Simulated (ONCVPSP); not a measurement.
Al (Z = 13) ONCV: all-electron and pseudo phase curves

aluminium (Al), optimised norm-conserving Vanderbilt (ONCV), made with ONCVPSP 4.0.1 (PBEsol, scalar-relativistic). Core [Ne], reference 3s1.5 3p1.5. Waves: 3s: rc 2.10 bohr, ncon 4, nbas 7, qcut 2.6 1/bohr, 2 projectors, debl 1.9 Ha; 3p: rc 1.85 bohr, ncon 5, nbas 8, qcut 4.9 1/bohr, local; d scattering state at 0.17 Ha: rc 1.85 bohr, ncon 4, nbas 7, qcut 6 1/bohr, 3 projectors, debl 3.7 Ha. Local part: the p channel. Core correction: Teter function, fcfact 5.25, rcfact 1.

The phase is arctan(r·R′/R) of the radial function R(r), unwrapped; energies in Ha, scanned from -2 to 5 Ha. A pole is an energy at which the radial function vanishes at the test radius. The pseudo phase is shifted by a multiple of π to meet the all-electron one at the reference energy, and phase errors are pseudo minus all-electron; the curves can meet again beyond the range given. Levels narrower than the energy grid can be missing from the lists of poles.

Q: For each channel, where are the poles, and over which energies does the pseudopotential scatter like the atom?

A:

```csv
channel,radius (bohr),reference energy (Ha),"poles, all-electron","poles, pseudo",unbroken range about the reference energy with phases within 0.05 rad,phase error 1 Ha above the reference energy (rad)
s,2.13,-0.30,1.10,"1.10, 4.31",below 2.8,-0.000
p,1.88,-0.11,2.31,1.87,below 1.5,-0.031
d,1.88,0.17,2.29,2.29,the whole range,+0.000
```

Note: no bound ghost flagged; GHOST(+) flagged for s at 117.5 eV.

Phases in the s channel:

```json
{"E (Ha)": "-1.98", "all-electron": "1.174", "pseudo": "1.172"}
{"E (Ha)": "-1.62", "all-electron": "1.081", "pseudo": "1.079"}
{"E (Ha)": "-1.26", "all-electron": "0.910", "pseudo": "0.908"}
{"E (Ha)": "-0.90", "all-electron": "0.523", "pseudo": "0.522"}
{"E (Ha)": "-0.54", "all-electron": "-0.310", "pseudo": "-0.310"}
{"E (Ha)": "-0.18", "all-electron": "-1.000", "pseudo": "-1.000"}
{"E (Ha)": "0.18", "all-electron": "-1.294", "pseudo": "-1.294"}
{"E (Ha)": "0.54", "all-electron": "-1.439", "pseudo": "-1.439"}
{"E (Ha)": "0.90", "all-electron": "-1.530", "pseudo": "-1.530"}
{"E (Ha)": "1.26", "all-electron": "-1.600", "pseudo": "-1.600"}
{"E (Ha)": "1.62", "all-electron": "-1.665", "pseudo": "-1.665"}
{"E (Ha)": "1.98", "all-electron": "-1.738", "pseudo": "-1.739"}
{"E (Ha)": "2.34", "all-electron": "-1.840", "pseudo": "-1.843"}
{"E (Ha)": "2.70", "all-electron": "-2.024", "pseudo": "-2.051"}
{"E (Ha)": "3.06", "all-electron": "-2.502", "pseudo": "-2.717"}
{"E (Ha)": "3.42", "all-electron": "-3.591", "pseudo": "-3.999"}
{"E (Ha)": "3.78", "all-electron": "-4.190", "pseudo": "-4.437"}
{"E (Ha)": "4.14", "all-electron": "-4.402", "pseudo": "-4.629"}
{"E (Ha)": "4.50", "all-electron": "-4.505", "pseudo": "-4.838"}
{"E (Ha)": "4.86", "all-electron": "-4.566", "pseudo": "-5.979"}
```

The ONCVPSP run behind this took 2.8 s (wall time) on one thread (processor not recorded).
